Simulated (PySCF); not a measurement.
Checking a proposed structure

A compound C₆H₉NSi gives the data below (simulated from a calculation) and was assigned the structure `C[SiH2][C@@H]1C=C[C@@H]1C#N`.

¹³C{¹H} NMR (computed): δ 125.5 (C), 37.0 (C), 26.0 (CH2), 16.1 (CH2), 13.7 (CH, 2C).

¹H NMR (300 MHz, computed): δ 3.99 (t, 3H), 2.14 (m, 2H), 1.30 (m, 1H), 1.19 (m, 1H), 1.02 (q, 2H).

PySCF 2.14 calculation with shieldings: GIAO PBE0/pcSseg-1 and geometry: GFN2-xTB; no solvent, equivalent nuclei averaged, one conformer, no relativistic terms.

References, each an isolated molecule treated in the same way: ¹H (31.72 ppm) and ¹³C (186.93 ppm) vs TMS.

Problem. Compare with the shifts computed for the proposed structure, pairing carbons in order of shift.

Solution. Mapped SMILES: `[CH3:1][SiH2:2][C@@H:3]1[CH:4]=[CH:5][C@@H:6]1[C:7]#[N:8]`. Hydrogens are named by the atom that carries them.

```csv
atom,computed for proposal,given list,difference
C4,153.6,125.5,+28.1
C5,139.0,37.0,+102.0
C7,123.6,26.0,+97.6
C3,36.9,16.1,+20.8
C6,30.8,13.7,+17.1
C1,-8.2,13.7,-21.9
```

The rms difference is 60.5 ppm and the largest +102.0 ppm at C5 (alkene CH). The proposal also would give 6 carbon signals, not 5. The carbon types in order of shift don't match either: CH, CH, C, CH, CH, CH3 for the proposal against C, C, CH2, CH2, CH, CH in the data. The proposal doesn't fit.

Problem. Which isomer fits?

Solution. SMILES [C@@H]12[C@@](C#N)(C[SiH3])[C@@H]1C2.

- Carbon types of the structure: 2 × C, 2 × CH, 2 × CH2, leaving 3 H on heteroatoms.
- δC 125.5: nitrile carbon; C≡N carbons fall here, among the sp2 signals but without a proton.
- δC 37.0, 26.0, 13.7: three-membered-ring carbon.
- δH 2.14, 1.30, 1.19: hydrogen on a three-membered-ring carbon.
- δH 1.02: hydrogen on an sp3 CH2 bonded to Si.

Other isomers checked: C1=C[SiH2]N(C2=CC2)C1 (rms 65.0 ppm); C=C1CN(C2=CC2)[SiH2]1 (rms 65.8 ppm).

The shifts were computed for this structure.

Shifts are as computed. Against solution values, carbons near 30 ppm lie about +3 ppm off and those near 130 ppm about +5 ppm. Of 1211 compounds with measured shifts, 218 miss one by over three times the rms of a fit or turn the order of signals round; such compounds aren't used in these exercises. Multiplicities follow the n + 1 count of equivalent neighbours, as no J values were calculated; m marks all less simple cases, F and P coupling included.

Timing: 4 timed runs behind this (PBE0/pcSseg-1 NMR shielding; inputs of 17 atoms) took 17 to 47 s of wall time each, on one thread of various AMD EPYC, Arm Neoverse and Intel Xeon processors. The hosts were shared with other jobs.
